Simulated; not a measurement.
Reactions of `[OH][GeH2][GeH3]`.

Isolated molecules relaxed with PBE0-D4/def2-TZVP; ΔE leaves out vibrations. CCSD(T)/CBS is the MP2 limit (def2-TZVPP, def2-QZVPP) plus CCSD(T) − MP2 in def2-TZVPP, frozen cores. This one scheme is used for every species. DFT in def2-TZVPP. Open shells (•) are unrestricted, without spin–orbit coupling. For Ge outer-core shells are correlated without core-valence functions, which leaves a few kJ/mol of doubt a bond. Scalar relativity is left out up to krypton. Each species was taken in one conformer, which may not be the lowest.

```tsv
reaction	PBE0-D4 (eV)	MP2/CBS(def2) (eV)	ωB97X-V (eV)	CCSD(T)/CBS(def2) (eV)
`[OH][GeH2][GeH3]` + HCl → `[Cl][GeH2][GeH3]` + H₂O	-0.63	-0.63	-0.56	-0.60
`[OH][GeH2][GeH3]` + `NCO[SiH3]` → `[OH][GeH2][SiH3]` + `NC[O][GeH3]`	0.79	0.87	0.79	0.83
`[OH][GeH2][GeH3]` + `N[SiH](O)F` → `[OH][GeH2][NH][SiH](O)F` + GeH₄	-0.05	-0.15	-0.15	-0.14
`[OH][GeH2][GeH3]` + `S[SiH2]Cl` → `Cl[SiH2][S][GeH3]` + `[OH][GeH3]`	-0.17	-0.27	-0.20	-0.21
`[OH][GeH2][GeH3]` + `[SiH3][GeH3]` → `[SiH3][GeH2][GeH2][GeH3]` + H₂O	-0.38	-0.40	-0.21	-0.36
`[OH][GeH2][GeH3]` + CH₃NH₂ → `C[NH][GeH2][OH]` + GeH₄	0.16	0.02	0.04	0.06
`[OH][GeH2][GeH3]` + `NC=O` → `O=C[NH][GeH3]` + `[OH][GeH3]`	0.25	0.10	0.12	0.12
`[OH][GeH2][GeH3]` → GeH₄ + `[OH][GeH]`	1.41	1.41	1.34	1.30
`[OH][GeH2][GeH3]` → `[GeH3]`• + `[OH][GeH2]`•	3.02	3.28	3.15	3.22
`[OH][GeH2][GeH3]` + `CF` → `F[CH2][GeH2][GeH3]` + H₂O	0.42	0.43	0.49	0.42
```

Largest T1 diagnostic: 0.016, for `NC=O`.

Wall times of runs on species here (2 to 14 atoms): PBE0-D4/def2-TZVPP single point (24 runs), 0.2 to 8 s each on 2 to 4 threads, plus one NVIDIA H100 GPU for 2 of the runs; PBE0-D4/def2-TZVP vibrational analysis (20 runs), 0.8 s to 2.8 min each on 2 to 4 threads, plus one NVIDIA H100 GPU for one of the runs. They ran on various AMD EPYC, Arm Neoverse and Intel Xeon processors (where recorded). Some hosts and some GPUs were shared, and the program was a development build.
